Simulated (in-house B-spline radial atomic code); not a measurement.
Results of a calculation; reference values are marked as such.
# Extrapolating the RPA correlation energy in partial waves: At VII (At6+)

All-electron RPA on PBE orbitals from an all-electron radial atomic-structure program (B-spline basis), scalar-relativistic (spin-free one-electron X2C), finite nucleus, configuration [Xe] 4f14 5d10 6s1, highest spin. Without the two-electron picture change, the correlation of inner shells comes somewhat too large for so heavy an element. With empty states up to angular momentum L the sums are:

```
L  E_c(L) (hartree)
5         -6.208632
6         -6.614921
7         -6.836152
8         -6.962229
9         -7.036915
```

For large l each further wave adds A/(l + 1/2)⁴, because the basis must build the cusp where two electrons meet.

Problem. Estimate the limit from L = 8 and L = 9.

Solution. Wave 9 adds -0.074686, against a sum of (l + 1/2)⁻⁴ of 1.22774e-04, so A = -608.32. The sum over l > 9 is ζ(4, 10.5) = 3.3168e-04, close to 1/(3 × 10³) = 3.3333e-04. The tail is -0.201769 and the limit -7.23868 hartree.

Problem. How good is the estimate?

Solution. A run to L = 11 sums to -7.11287 and extrapolates to -7.21272 hartree, 10.67 millihartree from the run before, so it has not settled and is itself too deep. The estimate differs from that by -25.97 millihartree, while the bare sum at L = 9 misses 175.8 millihartree (2.4 %).

Cost: 7 timed runs behind this took 7.7 to 15 s of wall time each (median 11 s), on one thread (processor not recorded).
